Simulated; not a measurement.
The chlorine ion Cl4+, configuration [Ne] 3s2 3p1 (the NIST ground configuration). Calculated with a radial shooting solver on a logarithmic mesh with Libxc functionals: scalar-relativistic Kohn-Sham, PBE, spin-unpolarised, spherical densities, finite nucleus; Fermi nuclear charge, rms radius 3.3654 fm.

Local quantities along the radius. ELF = 1/(1 + alpha^2) is the electron localisation function; alpha = (tau - tau_W)/tau_unif compares the Pauli kinetic energy density with that of the uniform gas; 4 pi r^2 rho is in e/bohr. tau is taken from the large components.

| r (bohr) | ELF | alpha | 4 pi r^2 rho |
|---|---|---|---|
| 0.004936 | 1.000 | 0.01130 | 0.8732 |
| 0.006377 | 1.000 | 0.01197 | 1.382 |
| 0.008237 | 1.000 | 0.01297 | 2.156 |
| 0.01064 | 1.000 | 0.01443 | 3.302 |
| 0.01374 | 1.000 | 0.01664 | 4.938 |
| 0.01775 | 1.000 | 0.02004 | 7.164 |
| 0.02293 | 0.999 | 0.02554 | 9.991 |
| 0.02963 | 0.999 | 0.03501 | 13.25 |
| 0.03827 | 0.997 | 0.05266 | 16.48 |
| 0.04943 | 0.992 | 0.08901 | 18.90 |
| 0.06386 | 0.971 | 0.1729 | 19.65 |
| 0.08249 | 0.870 | 0.3862 | 18.29 |
| 0.1066 | 0.544 | 0.9152 | 15.53 |
| 0.1376 | 0.255 | 1.710 | 13.33 |
| 0.1764 | 0.269 | 1.647 | 13.63 |
| 0.2278 | 0.553 | 0.8994 | 16.49 |
| 0.2943 | 0.798 | 0.5034 | 19.10 |
| 0.3802 | 0.866 | 0.3934 | 17.94 |
| 0.4911 | 0.812 | 0.4812 | 12.58 |
| 0.6344 | 0.420 | 1.174 | 6.540 |
| 0.8195 | 0.097 | 3.056 | 3.360 |
| 1.059 | 0.340 | 1.395 | 2.885 |
| 1.367 | 0.850 | 0.4198 | 2.595 |
| 1.766 | 0.860 | 0.4031 | 1.468 |
| 2.282 | 0.571 | 0.8661 | 0.4539 |
| 2.947 | 0.089 | 3.207 | 0.06935 |
| 3.807 | 0.002 | 21.39 | 0.004410 |

On this mesh the ELF has minima near r = 0.16, 0.82 bohr, which separate the shells, and maxima near 0.38 (0.87), 1.6 (0.89).

Run time: the calculation behind this took 0.06 s of wall time on one thread (processor not recorded).
